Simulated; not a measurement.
Question: These are the eigenvalues of the occupied orbitals of an atom or ion with whole-number occupations (eV). Method: scalar-relativistic Kohn-Sham, PBE, spin-polarised, spherical densities, point nucleus; computed with a radial shooting solver on a logarithmic mesh with Libxc functionals.

1s up: -110316.2
1s down: -110316.2
2s up: -20661.15
2s down: -20660.27
2p up: -17321.97
2p down: -17321.22
3s up: -5363.235
3s down: -5362.860
3p up: -4431.324
3p down: -4430.911
3d up: -3598.617
3d down: -3597.948
4s up: -1530.555
4s down: -1529.744
4p up: -1225.511
4p down: -1224.756
4d up: -910.2588
4d down: -909.3624
4f up: -572.8409
4f down: -571.8377
5s up: -518.1103
5s down: -513.8904
5p up: -421.7318
5p down: -416.9410
5d up: -315.6040
5d down: -310.6974
6s up: -239.5189
6s down: -237.0773

Which element is it, and in what charge state? The configuration may be excited. Open shells, if any, are filled with parallel spins first.

Answer: Z = 90, thorium, charge +14: Th14+ in [Xe] 4f14 5d6 6s2. The list shows which subshells hold electrons but not how many an open one holds; the 1s level, -4054 hartree, gives Z - s = 90.0 by -(Z - s)^2/2, which with screening and relativity narrows Z to a few neighbours, and the depths of the outer levels then fix element, charge and occupations together.

The calculation behind this took 0.29 s on one thread (processor not recorded).
